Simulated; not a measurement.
A nudged elastic band was laid between two geometries of C2H6LiN (10 atoms, charge 0, multiplicity 1).

The calculation used an electronic-structure code, RKS PBE-D4/def2-SVP.

```json
{"movable images": "9", "climbing image": "yes", "spring": "5.0 eV/Å²", "optimiser": "quadratic models (default)", "start path": "IDPP", "force threshold": "0.05 eV/Å", "iteration limit": "60", "end points": "relaxed"}
```

First end point:

```xyz
10
Properties=species:S:1:pos:R:3
Li -0.709 -1.892 -0.018
C 0.191 -0.660 1.148
N 0.393 -0.357 -0.319
C -0.426 0.756 -0.782
H 1.134 -1.130 1.511
H 0.056 0.279 1.734
H 1.374 -0.165 -0.573
H -0.212 1.715 -0.247
H -1.500 0.532 -0.581
H -0.302 0.923 -1.872
```

Last end point:

```xyz
10
Properties=species:S:1:pos:R:3
Li 0.062 -1.730 -1.040
C -0.100 -1.094 0.764
N 0.587 -0.116 -0.160
C -0.285 0.978 -0.573
H 0.696 -1.563 1.387
H -0.786 -0.564 1.466
H 1.453 0.289 0.229
H 0.225 1.652 -1.293
H -0.660 1.590 0.285
H -1.193 0.558 -1.066
```

**Question.** Which bonds break or form, and what moves?

**Answer.** No bond is made or broken. The dihedral C2–N3–C4–H8 goes from 60 to -177°. The two ends are copies of one structure, up to a mirror image or an exchange of like atoms.

**Question.** What energy profile does the band end with?

**Answer.** The run converged. The highest image is number 5 of 0 to 10, 17.9 kJ/mol above the ends, which have the same energy within 2 meV. A vibrational analysis at the climbing image gives one clearly imaginary mode, 290i cm⁻¹: a first-order saddle point.

```json
{"image": "0", "path coordinate (Å)": "0.00", "energy (kJ/mol)": "0.0", "dihedral C2–N3–C4–H8 (°)": "60"}
{"image": "1", "path coordinate (Å)": "0.33", "energy (kJ/mol)": "1.3", "dihedral C2–N3–C4–H8 (°)": "70"}
{"image": "2", "path coordinate (Å)": "0.65", "energy (kJ/mol)": "5.4", "dihedral C2–N3–C4–H8 (°)": "82"}
{"image": "3", "path coordinate (Å)": "0.98", "energy (kJ/mol)": "11.0", "dihedral C2–N3–C4–H8 (°)": "95"}
{"image": "4", "path coordinate (Å)": "1.31", "energy (kJ/mol)": "16.0", "dihedral C2–N3–C4–H8 (°)": "108"}
{"image": "5", "path coordinate (Å)": "1.63", "energy (kJ/mol)": "17.9", "dihedral C2–N3–C4–H8 (°)": "121"}
{"image": "6", "path coordinate (Å)": "1.97", "energy (kJ/mol)": "15.9", "dihedral C2–N3–C4–H8 (°)": "134"}
{"image": "7", "path coordinate (Å)": "2.30", "energy (kJ/mol)": "11.1", "dihedral C2–N3–C4–H8 (°)": "147"}
{"image": "8", "path coordinate (Å)": "2.63", "energy (kJ/mol)": "5.5", "dihedral C2–N3–C4–H8 (°)": "160"}
{"image": "9", "path coordinate (Å)": "2.96", "energy (kJ/mol)": "1.4", "dihedral C2–N3–C4–H8 (°)": "172"}
{"image": "10", "path coordinate (Å)": "3.29", "energy (kJ/mol)": "0.0", "dihedral C2–N3–C4–H8 (°)": "-177"}
```

**Question.** What is the geometry of the highest image?

**Answer.** 
```xyz
10
Properties=species:S:1:pos:R:3:forces:R:3
Li -0.147 -1.912 -0.700 0.01 0.01 0.01
C -0.009 -0.968 0.955 -0.02 0.01 -0.01
N 0.527 -0.184 -0.235 -0.03 -0.01 -0.02
C -0.361 0.901 -0.688 0.01 -0.01 0.00
H 0.883 -1.377 1.487 0.01 0.00 0.00
H -0.517 -0.288 1.677 0.01 0.00 0.00
H 1.463 0.210 -0.070 0.01 0.01 0.00
H 0.138 1.892 -0.649 0.00 0.00 0.01
H -1.261 0.958 -0.040 0.00 0.00 0.00
H -0.716 0.767 -1.737 0.01 -0.01 0.01
```

**Question.** What are the harmonic wavenumbers there?

**Answer.** 290i, 179, 319, 404, 479, 666, 802, 852, 953, 1054, 1073, 1111, 1186, 1321, 1359, 1388, 1419, 1431, 2915, 2921, 2983, 2998, 3045, 3350 cm⁻¹.

The band took 4 iterations and about 90 core-seconds.

Run time: 87 s on 1 thread of Intel(R) Xeon(R) Platinum 8488C (Sapphire Rapids), with other jobs on the host, peak memory 0.13 GiB.
